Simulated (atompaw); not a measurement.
Logarithmic derivatives: germanium, PAW (atompaw)

```
Element                 : germanium (Ge)
Generator               : atompaw 4.2.0.5
Type                    : PAW
Functional              : LDA (PW92)
Relativity              : scalar-relativistic
Frozen core             : [Ar]
Valence charge          : 14
Reference configuration : 3d10 4s2 4p2
Partial waves           : 4s (bound): rc 2.65 bohr; 4s channel at 0.05 Ry: rc 2.65 bohr; 4p (bound): rc 2.65 bohr; 4p channel at 0.25 Ry: rc 2.65 bohr; 3d (bound): rc 1.15 bohr; 3d channel at 2.7 Ry: rc 1.15 bohr
Local potential         : bessel scheme, radius 2.55 bohr
Core correction         : smooth core density matched at 1.85 bohr
Augmentation charge     : sinc compensation charge, radius 2.15 bohr; PAW radius 2.65 bohr; waves and projectors: custom polynom vanderbiltortho
```

The phase is arctan(r·u′/u) with u = r·R(r), unwrapped; energies in Ry, scanned from -4 to 5 Ry. A pole is an energy at which the radial function vanishes at the test radius. The pseudo phase is shifted by a multiple of π to meet the all-electron one at the reference energy, and phase errors are pseudo minus all-electron; the curves can meet again beyond the range given. Levels narrower than the energy grid can be missing from the lists of poles.

```csv
channel,radius (bohr),reference energy (Ry),"poles, all-electron","poles, pseudo",unbroken range about the reference energy with phases within 0.05 rad,phase error 1 Ry above the reference energy (rad)
s,2.66,-0.88,-0.09,-0.09,below 2.7,+0.000
p,2.66,-0.30,0.99,0.99,below 3.7,-0.000
d,2.66,-2.17,"-2.16, 2.93","-2.16, 2.93",below 0.7,+0.003
```

Phases in the p channel:

```
E (Ry)  all-electron  pseudo
 -4.00         1.366   1.366
 -3.52         1.349   1.349
 -3.04         1.328   1.328
 -2.56         1.298   1.298
 -2.08         1.253   1.253
 -1.60         1.179   1.179
 -1.12         1.024   1.024
 -0.64         0.530   0.530
 -0.16        -0.823  -0.823
  0.32        -1.357  -1.357
  0.80        -1.528  -1.528
  1.28        -1.621  -1.621
  1.76        -1.692  -1.693
  2.24        -1.766  -1.766
  2.72        -1.863  -1.866
  3.20        -2.037  -2.046
  3.68        -2.479  -2.527
  4.16        -3.562  -3.660
  4.64        -4.205  -4.251
```

Cost: the atompaw run behind this took 7.2 s of wall time on one thread (processor not recorded).
